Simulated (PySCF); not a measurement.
Magnetic susceptibility: `C#[C][Ga@-]([NH3+])([Cl])[C](=C)C#N`, C₅H₆ClGaN₂

Geometry:
```csv
atom,x (Å),y (Å),z (Å)
C1,3.159,0.939,0.667
C2,2.133,0.571,0.149
Ga3,0.453,0.117,-0.763
N4,0.212,-2.028,-0.370
Cl5,0.438,0.088,-2.853
C6,-1.253,0.769,0.169
C7,-1.450,1.950,0.757
C8,-2.235,-0.226,0.080
N9,-2.883,-1.173,-0.045
H10,4.058,1.239,1.131
H11,-0.790,-2.215,-0.471
H12,0.495,-2.330,0.561
H13,0.709,-2.597,-1.055
H14,-0.653,2.678,0.819
H15,-2.398,2.226,1.202
```

The calculation used GIAO KT3/pcSseg-1 magnetisability, rotational g tensor and spin-rotation constants, non-relativistic, gas phase in PySCF. Geometry: GFN2-xTB.

The calculation is non-relativistic, which matters for the atoms heavier than Zn.

Problem. How diamagnetic is it, and how anisotropic?

Solution. Isotropic -1704 × 10⁻³⁰ J/T², or -102.6 × 10⁻⁶ cm³/mol; principal values -1793, -1724, -1593 × 10⁻³⁰ J/T², anisotropy 176 × 10⁻³⁰ J/T² (root of half the summed squared differences of the principal values). The susceptibility is in cgs units.

Problem. Split it along the inertial axes a, b, c into diamagnetic and paramagnetic parts about the centre of mass, with the quadrupole moment.

Solution. 
| axis | χ (10⁻⁶ cm³/mol) | diamagnetic (10⁻⁶ cm³/mol) | paramagnetic (10⁻⁶ cm³/mol) | summed x² of all electrons (Å²) | quadrupole Θ (D Å) |
| --- | --- | --- | --- | --- | --- |
| a | -101.0 | -1072.3 | 971.3 | 254.7 | -16.72 |
| b | -103.3 | -1482.7 | 1379.5 | 157.9 | +1.77 |
| c | -103.5 | -1750.4 | 1647.0 | 94.8 | +14.96 |

Anisotropies 2χaa − χbb − χcc = +4.6 and 2χbb − χaa − χcc = -2.0 × 10⁻⁶ cm³/mol. Θ is traceless in Buckingham's convention.

Problem. And the rotational g tensor?

Solution. 
```tsv
axis	rotational constant (GHz)	g	nuclear part	electronic part
a	1.2233	-0.0066	0.5516	-0.5582
b	0.8437	-0.0080	0.5388	-0.5468
c	0.6959	-0.0090	0.5294	-0.5384
```
Asymmetric top; isotopes 12C, 35Cl, 69Ga, 1H, 14N; no vibrational averaging.

The PySCF run behind this (15 atoms in its input) took 2 min (wall time) on one thread of Arm Neoverse N1, with a peak memory of 0.83 GiB. The host was shared with other jobs, which can slow a run.
